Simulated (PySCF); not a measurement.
Spinor energies of Md⁶¹⁺ (mendelevium, charge +61)

Start: [Kr] 4d4; 4d3/2 filled at m_j = -3/2, -1/2, +1/2, +3/2. Calculated with PySCF 2.14 in an even-tempered Gaussian basis (16 s from 11 bohr⁻², ratio 2.8; 14 p from 14 bohr⁻², ratio 2.8; 9 d from 14 bohr⁻², ratio 2.8; 3 f from 54 bohr⁻², ratio 3): generalised Hartree-Fock with the X2C-1e Hamiltonian and a Gaussian nucleus; one run each with spin-orbit coupling (SO) switched off, then screened by Boettger's factors.

```
spinor shell  electrons  ε, spin-free (eV)  ε, screened SO (eV)  weight of nominal j (screened SO)  rms radius, screened SO (bohr)
       1s1/2          2          -150125.0            -149968.2                              1.000                          0.0131
       2s1/2          2           -32190.7             -32135.2                              1.000                          0.0534
       2p1/2          2           -26563.9             -31196.5                              1.000                          0.0443
       2p3/2          4           -26563.9             -25033.5                              1.000                          0.0550
       3s1/2          2           -10980.2             -10958.2                              1.000                           0.136
       3p1/2          2            -9415.7             -10538.9                              1.000                           0.128
       3p3/2          4            -9415.7              -9023.5                              1.000                           0.148
       3d3/2          4            -8238.8              -8409.0                              1.000                           0.127
       3d5/2          6            -8238.8              -8106.3                              1.000                           0.132
       4s1/2          2            -5067.8              -5059.1                              1.000                           0.283
       4p1/2          2            -4503.0              -4891.4                              1.000                           0.276
       4p3/2          4            -4503.0              -4363.4                              1.000                           0.309
       4d3/2          4            -4064.0              -4111.5                              1.000                           0.292
```

| quantity | spin-free | screened SO |
| --- | --- | --- |
| E (hartree) | -32565.92121 | -32740.41220 |
| M_J | 0 | 0 |
| ⟨J²⟩ | 4.000 | 0.000 |
| ⟨L²⟩ | 6.000 | 2.749 |
| ⟨S²⟩ | 6.000 | 2.749 |

Breit and QED terms are absent; they matter most for the inner s and p1/2 levels.

Densities and radii are taken from the X2C orbitals without a picture-change correction, which distorts them close to the nucleus.

Without spin-orbit coupling the j labels of p, d and f shells carry no meaning; the spin-free column gives the mean over the occupied spinors of each nl shell, and its ⟨J²⟩ belongs to a mixture of degenerate components.

Cost: of two timed runs behind this, the shorter took 8.8 s of wall time and the longer 17 s, on one thread of Arm Neoverse V1. The hosts were shared, so the times are rough. Work shared with other runs, such as the integrals, isn't counted.
